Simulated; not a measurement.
Results of a calculation; reference values are marked as such.
Effect of the nuclear size on neutral darmstadtium, [Rn] 5f14 6d9 7s1. Level of theory: Dirac Kohn-Sham, exchange-only LDA, spin-unpolarised, spherical densities, finite nucleus; open shells are shared between the two j in proportion to 2j + 1; Fermi nuclear charge, rms radius 6.05 fm (a radial shooting solver on a logarithmic mesh with Libxc functionals). The rms radius is varied about that value; shifts are against it.

rms radius (fm)  total energy shift (eV)  density at nucleus (e/bohr^3)  1s1/2 shift (meV)  2s1/2 shift (meV)  6s1/2 shift (meV)  6p1/2 shift (meV)  7s1/2 shift (meV)  6d5/2 shift (meV)  7p1/2 (empty) shift (meV)
5.2533                              -545                       3.29e+07            -196000             -40800               -196              -26.2              -19.8               3.58                     -0.611
5.5317                              -356                      3.143e+07            -128000             -26700               -128              -17.2              -13.0               2.34                     -0.400
6.0522                                 0                      2.903e+07              0.000              0.000              0.000              0.000              0.000              0.000                      0.000
6.3124                               180                      2.797e+07              64600              13400               64.6               8.68               6.52              -1.18                      0.203
6.6635                               423                      2.666e+07             152000              31600                152               20.5               15.3              -2.78                      0.479

Slopes of the eigenvalues against <r^2> in GHz/fm^2, as finite differences over the two radii next to the reference (eigenvalue slopes, not the field-shift constants of lines): 1s1/2 5040000, 2s1/2 1050000, 6s1/2 5040, 6p1/2 675, 7s1/2 509, 6d5/2 -92.0, 7p1/2 (empty) 15.8.

Timing: 5 timed runs behind this took 0.24 to 0.26 s of wall time each (median 0.25 s), on one thread (processor not recorded).
